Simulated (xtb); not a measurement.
Input for xtb:
```
$ xtb mol.xyz --gfn 0 --uhf 1 --etemp 3000 --json

# file mol.xyz
15

C     -1.39971709    -0.02774727     1.36922598
C     -0.97812280     0.12996158     0.02429981
C     -1.15233389     1.53356131    -0.53733861
C     -1.49034675    -0.93643955    -0.93293301
As     1.18561052    -0.16271413     0.00291320
H     -1.39896124     0.80490829     2.04952295
H     -1.64575139    -0.99849019     1.76069133
H     -2.21201114     1.76154937    -0.65414947
H     -0.67256403     1.62200928    -1.51394067
H     -0.71436310     2.27203018     0.13412416
H     -1.00997176    -0.84356970    -1.90882687
H     -2.56686577    -0.83152136    -1.06945470
H     -1.28979208    -1.93286927    -0.53933096
H      1.39548342     0.69269203     1.21828712
H      1.11277329    -1.37318878     0.88741642
```

What is the computed total energy (a free energy at this electronic temperature) (GFN0-xTB run with xtb 6.7.1)?

-16.4123 Eh

Estimate the partial charges in atom order that GFN0-xTB returns for this input.

C1 -0.47, C2 0.27, C3 -0.41, C4 -0.41, As5 -0.08, H6 0.16, H7 0.16, H8 0.12, H9 0.12, H10 0.12, H11 0.12, H12 0.12, H13 0.12, H14 0.04, H15 0.04
